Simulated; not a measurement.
Reactions of C$_{2}$H$_{5}$NSe, SMILES `C=NC[SeH]`.

Program: an electronic-structure code. Geometries: PBE0-D4/def2-TZVP. ΔE: electronic, gas phase. CCSD(T)/CBS is the MP2 limit (def2-TZVPP, def2-QZVPP) plus CCSD(T) − MP2 in def2-TZVPP, frozen cores. This one scheme is used for every species. For Ge, Se outer-core shells are correlated without core-valence functions, which leaves a few kJ/mol of doubt a bond. Scalar relativity is left out up to krypton. Each species was taken in one conformer, which may not be the lowest.

Problem. Order these by ΔE at CCSD(T)/CBS, lowest first. (Estimate.)
A. `C=NC[SeH]` + `F[SiH](F)S[SiH3]` → `F[SiH](F)[SeH]` + `C=NCS[SiH3]`
B. `C=NC[SeH]` + `O[SiH2]F` → `F[SiH2]OC[SeH]` + `C=N`
C. `C=NC[SeH]` + `[CH3][GeH2][F]` → `[CH3][GeH2][SeH]` + `C=NCF`
D. `C=NC[SeH]` + `C[SiH3]` → `C=NC[SiH2]C` + H₂Se
E. `C=NC[SeH]` → `CC(=N)[SeH]`
F. `C=NC[SeH]` → `CNC=[Se]`

Solution. F (-75.1 kJ/mol), E (-63.5 kJ/mol), D (-38.7 kJ/mol), A (+8.7 kJ/mol), C (+18.3 kJ/mol), B (+35.8 kJ/mol).

Largest T1 diagnostic: 0.016, for `CNC=[Se]`.

Wall times of runs on species here: PBE0-D4/def2-TZVP vibrational analysis (13 runs), 4.5 s to 3.5 min each. They ran on 2 to 4 threads of various AMD EPYC, Arm Neoverse and Intel Xeon processors (where recorded). Some shared hosts; development build.
